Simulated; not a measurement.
The numbers below are computed, except where a source is named.
K2+, 17 electrons, occupied as [Ne] 3s2 3p5. Code: a radial shooting solver on a logarithmic mesh with Libxc functionals. Model: non-relativistic Kohn-Sham, XLYP, spin-polarised, spherical densities, point nucleus; open shells are filled with parallel spins first.

Unscreened Slater integrals over Kohn-Sham orbitals (cm^-1). They are taken over the spin-up orbitals.

integral,value
"F0(3p,3p)",146640
"F2(3p,3p)",73836
"F0(3p,3s)",152830
"G1(3p,3s)",101670
"F0(3p,2p)",199700
"F2(3p,2p)",36632
"G0(3p,2p)",14544
"G2(3p,2p)",14826
"F0(3s,3s)",159870
"F0(3s,2p)",212640
"G1(3s,2p)",16744
"F0(2p,2p)",572510
"F2(2p,2p)",267110

Derived for the open shells (J is the average intra-shell exchange parameter used in DFT+U). 3p: J = F2/5 = 14770 cm^-1.

The run behind this took 0.12 s (wall time) on one thread (processor not recorded).
